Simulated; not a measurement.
Question: Charge is removed step by step from the 3d level of the arsenic ion As3+, starting from [Ar] 3d10 4s2. Code: a radial shooting solver on a logarithmic mesh with Libxc functionals. Model: scalar-relativistic Kohn-Sham, r2SCAN, spin-unpolarised, spherical densities, finite nucleus; meta-GGA in the generalised Kohn-Sham scheme; Fermi nuclear charge, rms radius 4.0968 fm. At the starting occupation the eigenvalue is -75.921 eV. Estimate the energy to remove one whole electron from this level, the eigenvalue at the end, and how far E(n) bends from a straight line.

Answer: Delta-SCF 89.058 eV; final eigenvalue -102.62 eV; the deviation from the straight line is -3.337 eV at 0.5 electron removed, the largest on the grid computed. Slater's transition state (half an electron removed) gives 88.977 eV. Integrating minus the eigenvalue over the occupation (Janak's theorem) gives 89.074 eV. In this scalar-relativistic scheme the density is built from large components alone, so the theorem holds only approximately. The mean slope of the eigenvalue, de/dn, is 26.7 eV per electron.

Run times: 11 timed runs behind this needed 0.05 to 0.06 s of wall time each (median 0.06 s), on one thread (processor not recorded).
